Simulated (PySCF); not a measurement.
Compound: C4H5F3.
Numbering: `[F:1]/[CH:2]=[CH:3]/[CH2:4][CH:5]([F:6])[F:7]` (hydrogens: H8 on C2; H9 on C3; H10, H11 on C4; H12 on C5)

The closed-shell SCF was solved with PySCF and density fitting under several settings on one GFN2-xTB geometry (grid level 2 and gas phase unless stated).

```tsv
settings	basis functions	SCF cycles	E (Eh)	HOMO (eV)	LUMO (eV)	dipole (D)
CAM-B3LYP/pcSseg-1, fitting basis def2-qzvpp-jkfit	144	10	-454.7484	-8.94	1.37	3.08
BLYP/MINI, IEF-PCM acetone	40	13	-451.5220	-7.38	-2.19	2.43
```

**Question.** Estimate the row for these settings: PBE0/def2-SVPD, IEF-PCM acetonitrile, energy threshold 1e-07 Eh.

**Answer.** 
| settings | basis functions | SCF cycles | E (Eh) | HOMO (eV) | LUMO (eV) | dipole (D) |
| --- | --- | --- | --- | --- | --- | --- |
| PBE0/def2-SVPD, IEF-PCM acetonitrile, energy threshold 1e-07 Eh | 189 | 8 | -454.1634 | -7.53 | 0.23 | 3.93 |

**Question.** Over all rows, what range does the HOMO–LUMO gap span?

**Answer.** From 5.19 eV (BLYP/MINI, IEF-PCM acetone) to 10.31 eV (CAM-B3LYP/pcSseg-1, fitting basis def2-qzvpp-jkfit). The functional of the narrowest has no exact exchange, that of the widest range-separated exact exchange.

Whole jobs, the steps after the SCF included, on an Intel Xeon at 2.50 GHz with one thread, on a shared host:

| settings | work after the SCF | wall time | peak memory |
| --- | --- | --- | --- |
| CAM-B3LYP/pcSseg-1, fitting basis def2-qzvpp-jkfit | shieldings | 38 s | 0.74 GiB |
| BLYP/MINI, IEF-PCM acetone | shieldings | 11 s | 0.36 GiB |
| PBE0/def2-SVPD, IEF-PCM acetonitrile, energy threshold 1e-07 Eh | 25 singlets by full TDDFT, 5 Tamm–Dancoff triplets, polarisability | 1.7 min | 0.86 GiB |

Cycle counts include a coarse-grid stage where the run had one. Geometry: GFN2-xTB, one conformer.

Shape of the structure used: `[F:1]/[CH:2]=[CH:3]/[CH2:4][CH:5]([F:6])[F:7]`: C2–C3–C4–C5 -115°, C3–C4–C5–F6 -58°.
